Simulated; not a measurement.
Reactions of CH₅BClFSi, SMILES `B[SiH2]C(F)Cl`.

Gas-phase electronic energies from the program, PBE0-D4/def2-TZVP geometries. CBS: MP2 limit from def2 TZ/QZ plus the TZ coupled-cluster correction, frozen cores. This one scheme is used for every species. Functionals use def2-TZVPP. For Ge outer-core shells are correlated without core-valence functions, which leaves a few kJ/mol of doubt a bond. Scalar relativity is left out up to krypton. One conformer a species, not always the lowest.

```
                                                                             reaction  ωB97X-V (kJ/mol)  CCSD/CBS(def2) (kJ/mol)
                                `B[SiH2]C(F)Cl` + `BCCCl` → `BBCCCl` + `FC([SiH3])Cl`               -18                      -15
                              `B[SiH2]C(F)Cl` + `CB(C)O` → `C[SiH2]C(F)Cl` + `BB(C)O`                 8                        9
                        `B[SiH2]C(F)Cl` + `C[S][ZnH]` → `B[S][ZnH]` + `C[SiH2]C(F)Cl`              -186                     -188
`B[SiH2]C(F)Cl` + `[SiH3][CH]1[NH][AlH]1` → `B[SiH2][CH]1[NH][AlH]1` + `FC([SiH3])Cl`                 8                        6
                                  `B[SiH2]C(F)Cl` + `N=CF` → `B[SiH2]C=N` + `FC(F)Cl`                12                        9
         `B[SiH2]C(F)Cl` + `[OH][GeH2][SiH3]` → `O[SiH2]C(F)Cl` + `[BH2][GeH2][SiH3]`               -92                     -102
                                      `B[SiH2]C(F)Cl` + `NO` → `B[SiH2]N` + `OC(F)Cl`              -256                     -264
                      `B[SiH2]C(F)Cl` + `N[SiH](O)F` → `B[SiH](N)F` + `O[SiH2]C(F)Cl`                27                       29
                                      `B[SiH2]C(F)Cl` + `BC` → `B[SiH2]B` + `CC(F)Cl`                18                       17
                                       `B[SiH2]C(F)Cl` + CH₃SH → `B[SiH2]CS` + `FCCl`               -10                      -12
```

Task: Give the CCSD(T)/CBS values in the same order. (An estimate is asked.)

Result: The calculation gave: -16, 9, -192, 5, 9, -102, -261, 29, 17, -12 kJ/mol.

Largest T1 diagnostic: 0.017, for `B[S][ZnH]`.

Wall times of runs on species here (5 to 12 atoms): PBE0-D4/def2-TZVPP single point (28 runs), 0.35 to 6 s each on 2 to 4 threads; wB97X-V/def2-TZVPP single point (28 runs), 0.9 to 15 s each on 2 to 4 threads; PBE0-D4/def2-TZVP relaxation (27 runs), 2.7 to 77 s each on 2 to 4 threads; CCSD(T)/def2-TZVPP single point (26 runs), 1.4 s to 10 min each on 2 to 4 threads, plus one NVIDIA H100 GPU for one of the runs; PBE0-D4/def2-TZVP vibrational analysis (23 runs), 7.5 s to 3.8 min each on 2 to 4 threads. They ran on various AMD EPYC, Arm Neoverse and Intel Xeon processors (where recorded). Some hosts and some GPUs were shared with other jobs. The program was a development build.
